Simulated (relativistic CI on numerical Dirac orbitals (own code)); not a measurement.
Cm LVIII: computed level list

Calculated at this level of theory: Dirac-Coulomb-Breit CI, separate exchange-only KLI orbitals for each configuration, QED by a radiative potential, unscaled Slater integrals (own radial code, finite nucleus).

CI space (outside the closed core [Ar] 3d10): 4s²4p⁶4d³, 4s²4p⁶4d²4f, 4s²4p⁵4d⁴, 4s4p⁶4d⁴, 4s4p⁶4d³4f, 4s²4p⁶4d4f5s, 4s²4p⁶4d²5s, 4s²4p⁶4d²5p, 4s²4p⁶4d²5d, 4s²4p⁵4d³5s, 4s²4p⁶4d4f², 4s²4p⁶4f³, 4s4p⁶4d4f³, 4s²4p⁶4f²5s, 4s²4p⁶4f²5p, 4s²4p⁶4d5s², 4s²4p⁶4f5s², 4s4p⁶4d4f5s², 4s²4p⁶5s²5p. Double excitations out of closed p, d and f shells are left out; levels of such configurations are missing from the list, as are those of other unlisted configurations, and high levels can miss mixing partners. These lack a partner that the ground configuration has and come out too high: 4s²4p⁶4d²5d, 4s²4p⁵4d³5s.

The lowest level is 4s²4p⁶4d³ ²D3/2, with 42 % of that term; Hund's rules for 4s²4p⁶4d³ give ⁴F with J = 3/2, of which the calculation keeps J, while another term leads.

| No. | Configuration | Term | J | E (eV) | % | Landé g | Lifetime (s) | jj configuration (%) |
| --- | --- | --- | --- | --- | --- | --- | --- | --- |
| 1 | 4s²4p⁶4d³ | ²D | 3/2 | 0.000 | 42 | 0.752 |  | 4d3/2^3 (99) |
| 2 | 4s²4p⁶4d³ | ⁴F | 5/2 | 68.191 | 79 | 1.060 | 2.78e-07 | 4d3/2^2 4d5/2 (100) |
| 3 | 4s²4p⁶4d³ | ⁴P | 3/2 | 71.295 | 38 | 1.154 | 3.58e-07 | 4d3/2^2 4d5/2 (100) |
| 4 | 4s²4p⁶4d³ | ⁴P | 1/2 | 74.543 | 56 | 1.778 | 9.60e-07 | 4d3/2^2 4d5/2 (100) |
| 5 | 4s²4p⁶4d³ | ²H | 9/2 | 74.625 | 49 | 1.025 |  | 4d3/2^2 4d5/2 (100) |
| 6 | 4s²4p⁶4d³ | ²G | 7/2 | 74.702 | 50 | 1.031 | 1.78e-04 | 4d3/2^2 4d5/2 (99) |
| 7 | 4s²4p⁶4d³ | ²D | 5/2 | 88.579 | 51 | 1.205 | 4.08e-06 | 4d3/2^2 4d5/2 (99) |
| 8 | 4s²4p⁶4d³ | ⁴F | 7/2 | 141.430 | 72 | 1.137 | 1.65e-07 | 4d3/2 4d5/2^2 (99) |
| 9 | 4s²4p⁶4d³ | ⁴F | 9/2 | 144.767 | 48 | 1.129 | 2.78e-07 | 4d3/2 4d5/2^2 (99) |
| 10 | 4s²4p⁶4d³ | ⁴P | 3/2 | 146.759 | 40 | 1.094 | 1.51e-07 | 4d3/2 4d5/2^2 (100) |
| 11 | 4s²4p⁶4d³ | ²P | 1/2 | 148.620 | 56 | 1.542 | 2.22e-07 | 4d3/2 4d5/2^2 (100) |
| 12 | 4s²4p⁶4d³ | ⁴P | 5/2 | 148.875 | 47 | 1.330 | 2.60e-07 | 4d3/2 4d5/2^2 (99) |
| 13 | 4s²4p⁶4d³ | ²H | 11/2 | 150.547 | 100 | 1.082 | 7.29e-07 | 4d3/2 4d5/2^2 (100) |
| 14 | 4s²4p⁶4d³ | ²F | 5/2 | 154.986 | 45 | 1.074 | 4.46e-07 | 4d3/2 4d5/2^2 (99) |
| 15 | 4s²4p⁶4d³ | ²F | 7/2 | 155.020 | 74 | 1.076 | 5.75e-07 | 4d3/2 4d5/2^2 (99) |
| 16 | 4s²4p⁶4d³ | ²D | 3/2 | 166.593 | 84 | 0.853 | 3.41e-07 | 4d3/2 4d5/2^2 (99) |
| 17 | 4s²4p⁶4d³ | ²G | 9/2 | 217.825 | 47 | 1.174 | 1.46e-07 | 4d5/2^3 (99) |
| 18 | 4s²4p⁶4d³ | ²P | 3/2 | 225.011 | 45 | 1.167 | 1.41e-07 | 4d5/2^3 (99) |
| 19 | 4s²4p⁶4d³ | ²D | 5/2 | 230.737 | 57 | 1.175 | 1.27e-07 | 4d5/2^3 (99) |
| 20 | 4s²4p⁵4d⁴ | ⁴P° | 3/2 | 245.032 | 20 | 1.399 | 4.48e-11 | 4p3/2^3 4d3/2^4 (97) |
| 21 | 4s²4p⁵4d⁴ | ⁴D° | 5/2 | 308.016 | 28 | 1.467 | 4.68e-11 | 4p3/2^3 4d3/2^3 4d5/2 (97) |
| 22 | 4s²4p⁵4d⁴ | ⁴P° | 1/2 | 313.506 | 27 | 1.713 | 2.69e-11 | 4p3/2^3 4d3/2^3 4d5/2 (98) |
| 23 | 4s²4p⁵4d⁴ | ²F° | 7/2 | 314.349 | 23 | 1.227 | 5.13e-11 | 4p3/2^3 4d3/2^3 4d5/2 (96) |
| 24 | 4s²4p⁵4d⁴ | ²D° | 3/2 | 314.492 | 26 | 1.292 | 5.40e-11 | 4p3/2^3 4d3/2^3 4d5/2 (98) |
| 25 | 4s²4p⁵4d⁴ | ⁴F° | 9/2 | 314.710 | 27 | 1.186 | 5.75e-11 | 4p3/2^3 4d3/2^3 4d5/2 (97) |
| 26 | 4s²4p⁵4d⁴ | ⁴G° | 11/2 | 318.057 | 30 | 1.139 | 1.15e-10 | 4p3/2^3 4d3/2^3 4d5/2 (98) |
| 27 | 4s²4p⁵4d⁴ | ²G° | 7/2 | 319.334 | 22 | 1.094 | 3.62e-11 | 4p3/2^3 4d3/2^3 4d5/2 (96) |
| 28 | 4s²4p⁵4d⁴ | ²F° | 5/2 | 322.397 | 23 | 1.038 | 3.34e-11 | 4p3/2^3 4d3/2^3 4d5/2 (96) |
| 29 | 4s²4p⁵4d⁴ | ⁴D° | 3/2 | 325.254 | 22 | 1.388 | 3.46e-11 | 4p3/2^3 4d3/2^3 4d5/2 (95) |
| 30 | 4s²4p⁵4d⁴ | ⁴D° | 5/2 | 327.107 | 23 | 1.213 | 2.27e-11 | 4p3/2^3 4d3/2^3 4d5/2 (95) |

Energies count from the lowest computed level; ° marks odd parity; lifetimes are radiative, by E1, M1, E2, M2, E3 decay to levels of this space only; some are left blank where a channel outside the calculation adds to the decay or the decay crosses a small, uncertain gap. Filled j subshells are mostly left out of the jj labels.

The mean weight of the leading LS term, summed over parents, in these 30 levels is 45 %, and that of the leading jj configuration (from the same eigenvectors) 98 %, so jj coupling describes them better and the LS labels are nominal.

At this charge energies of transitions that change n are usually good to better than 1 %, and those within a shell (Δn = 0) to a few per cent.

LS names give the leading component of a level, which can be under half, so a name can repeat, a term be missing and a line seem to break the LS rules.

Time and hardware: the calculation behind this took 2.5 s on one thread of Intel Xeon Platinum 8259CL (Skylake/Cascade Lake). The host was shared, so the time is rough.
